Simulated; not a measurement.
Consider the cleavage of the Si–B bond: `NB(O)[SiH](F)F` + `C=N` → `C=N[SiH](F)F` + `NBO`.

Calculated with an electronic-structure code (gas phase, PBE0-D4/def2-TZVP geometries, no zero-point term in ΔE). CCSD(T)/CBS is the MP2 limit (def2-TZVPP, def2-QZVPP) plus CCSD(T) − MP2 in def2-TZVPP, frozen cores. This one scheme is used for every species. Functionals use def2-TZVPP. HSE06 is defined as in plane-wave codes. Each species was taken in one conformer, which may not be the lowest.

`NB(O)[SiH](F)F`:

```xyz
10

N     0.436   -0.084    1.498
B    -0.281    0.314    0.360
O    -1.310    1.212    0.386
Si    0.226   -0.478   -1.434
F     0.654    0.660   -2.468
F    -1.005   -1.250   -2.093
H     1.190   -0.747    1.454
H     0.260    0.252    2.431
H    -1.524    1.568    1.253
H     1.353   -1.448   -1.387
```

`C=N`:

Z-matrix (Å, degrees):
```
C
N 1 1.261
H 1 1.096 2 124.9
H 1 1.092 2 118.8 3 -180.0
H 2 1.021 1 111.0 3 -0.0
```

`C=N[SiH](F)F`:

Cartesian coordinates in Å:
```
C 1.480 -0.366 0.144
N 0.302 -0.570 0.536
Si -1.122 0.216 0.005
F -0.849 1.268 -1.157
F -2.089 -0.882 -0.595
H 2.310 -0.934 0.579
H 1.755 0.364 -0.631
H -1.787 0.904 1.119
```

`NBO`:

```xyz
7

N    -0.064    0.048   -1.065
B    -0.139   -0.189    0.309
O     0.630    0.571    1.152
H     0.533    0.753   -1.462
H    -0.599   -0.472   -1.735
H    -0.870   -1.046    0.730
H     0.510    0.335    2.072
```

(1) Is it downhill or uphill in electronic energy at CCSD(T)/CBS, and by how much? (An estimate is asked.)

(2) What do these levels give: LDA (SPW92), revPBE-D4, r2SCAN-D4, ωB97M-V, PBE-QIDH, PBE, BLYP, PBE0, HSE06, CCSD/def2-SVP, MP2/def2-TZVPP, SCS-MP2/def2-TZVPP? (Best estimate.)

Largest T1 diagnostic among the species: 0.013.

Answers

(1) Computed: Downhill: ΔE = -90.1 kJ/mol.

(2) The program gave: LDA (SPW92) -82.0, revPBE-D4 -73.5, r2SCAN-D4 -90.8, ωB97M-V -93.1, PBE-QIDH -91.9, PBE -75.2, BLYP -83.8, PBE0 -82.8, HSE06 -82.9, CCSD/def2-SVP -81.7, MP2/def2-TZVPP -97.1, SCS-MP2/def2-TZVPP -95.9 kJ/mol.

At CCSD(T), def2-SVP lies +9.9 kJ/mol from the extrapolated value and def2-TZVPP +1.5 kJ/mol. Leaving LDA and LC-ωPBE aside and taking each functional with its dispersion term where it has one, the values, not all of them listed here, spread over 23.7 kJ/mol, from BHLYP-D4 to revPBE-D4. LDA lies −6.8 kJ/mol from PBE without D4. From r2SCAN to r2SCAN0 (25 % exact exchange), in def2-TZVPP and without D4, ΔE moves by −3.6 kJ/mol.

Wall-clock times of runs on species here (5 to 10 atoms): revPBE-D4/def2-TZVPP single point (4 runs), 1.1 to 2.5 s each; PBE0-D4/def2-TZVPP single point (4 runs), 0.8 to 3.4 s each; r2SCAN-D4/def2-TZVPP single point (4 runs), 2.2 to 6.5 s each; wB97M-V/def2-TZVPP single point (4 runs), 3.5 to 14 s each; MP2/def2-QZVPP single point (2 runs), 15 to 22 s each; PBE0-D4/def2-TZVP vibrational analysis (4 runs), 11 s to 2.3 min each. They ran on 2 to 4 threads of Arm Neoverse V1 or Intel Xeon 6975P-C (where recorded). Some hosts were shared, and the program was a development build.
